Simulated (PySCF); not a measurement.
Identify the unknown among the candidates.

All candidates are C4H3F3O2.

* Dipole: 2.40 D [CAM-B3LYP/def2-SVPD]
* Polarisability: 59.1 au [CAM-B3LYP/def2-SVPD]
* Triplet: lowest triplet excitation (Tamm–Dancoff): 3.86 eV [TDA CAM-B3LYP/def2-SVPD]
* UV, strongest line: among the 8 lowest singlet transitions: S2 at 6.49 eV (191 nm, f = 0.321) [TDDFT CAM-B3LYP/def2-SVPD]
* Rotational structure: rotational constants A, B, C: 3.793, 0.748, 0.701 GHz [GFN2-xTB]
* UV, first state: lowest singlet excitation: 4.90 eV (253 nm, f = 0.000) [TDDFT CAM-B3LYP/def2-SVPD]

Electronic properties: PySCF, gas phase, density fitting. Levels stand in brackets. One conformer (not necessarily the lowest) at the GFN2-xTB geometry, without solvent, vibrations or thermal averaging.

Question: Which candidate is it?
A. `COC(=O)C(F)=C(F)F`
B. `O=C1OC[C@H]1C(F)(F)F`
C. `O=C(O)/C=C/C(F)(F)F`
D. `O=C1CO[C@@H]1C(F)(F)F`

Answer: C. It is `O=C(O)/C=C/C(F)(F)F`. Numbering: `[O:1]=[C:2]([OH:3])/[CH:4]=[CH:5]/[C:6]([F:7])([F:8])[F:9]`. Its formula, C4H3F3O2, gives 2 degrees of unsaturation: 0 rings and 2 π bonds in the structure found. S1 is mainly HOMO→LUMO (weight 0.93); the largest Löwdin shares of the orbital it empties are 0.69 on the acid carbonyl oxygen, 0.11 on the acid hydroxyl oxygen, 0.09 on the carboxylic acid carbon and 0.08 on an alkene CH carbon, of the orbital it fills 0.27 on an alkene CH carbon, 0.23 on an alkene CH carbon, 0.16 on the carboxylic acid carbon and 0.12 on the acid carbonyl oxygen. The optimised geometry has point group Cs and is an asymmetric top.

The others, at the same levels:
- `O=C1OC[C@H]1C(F)(F)F` fails: its computed lowest singlet excitation is 5.95 eV (208 nm, f = 0.001) (against 4.90 eV), lowest triplet excitation (Tamm–Dancoff) is 5.44 eV (against 3.86 eV) and strongest line among the 8 lowest singlet transitions is S2 at 8.07 eV (154 nm, f = 0.074) (against S2 at 6.49 eV).
- `COC(=O)C(F)=C(F)F` fails: its computed lowest singlet excitation is 5.43 eV (228 nm, f = 0.000) (against 4.90 eV), strongest line among the 8 lowest singlet transitions is S2 at 6.27 eV (198 nm, f = 0.366) (against S2 at 6.49 eV) and rotational constant A is 3.326 GHz (against 3.793 GHz).
- `O=C1CO[C@@H]1C(F)(F)F` fails: its computed lowest singlet excitation is 4.39 eV (282 nm, f = 0.000) (against 4.90 eV), strongest line among the 8 lowest singlet transitions is S6 at 8.02 eV (155 nm, f = 0.044) (against S2 at 6.49 eV) and static isotropic polarisability is 53.7 au (against 59.1 au).

Each candidate is one conformer, not necessarily the lowest. The conformers computed, where there is a choice (atom-mapped SMILES and torsion angles):
- `[O:1]=[C:2]([OH:3])/[CH:4]=[CH:5]/[C:6]([F:7])([F:8])[F:9]`: O1–C2–C4–C5 0°, C4–C5–C6–F7 121°, H–O3–C2–O1 0°
- `[O:1]=[C:2]1[O:3][CH2:4][C@H:5]1[C:6]([F:7])([F:8])[F:9]`: C4–C5–C6–F7 49°
- `[CH3:1][O:2][C:3](=[O:4])[C:5]([F:6])=[C:7]([F:8])[F:9]`: C1–O2–C3–O4 0°, O2–C3–C5–F6 0°
- `[O:1]=[C:2]1[CH2:3][O:4][C@@H:5]1[C:6]([F:7])([F:8])[F:9]`: O4–C5–C6–F7 -53°

Timing: 4 timed runs behind this (TDDFT CAM-B3LYP/def2-SVPD; inputs of 12 atoms) took 38 to 56 s of wall time each, on one thread (processor not recorded).
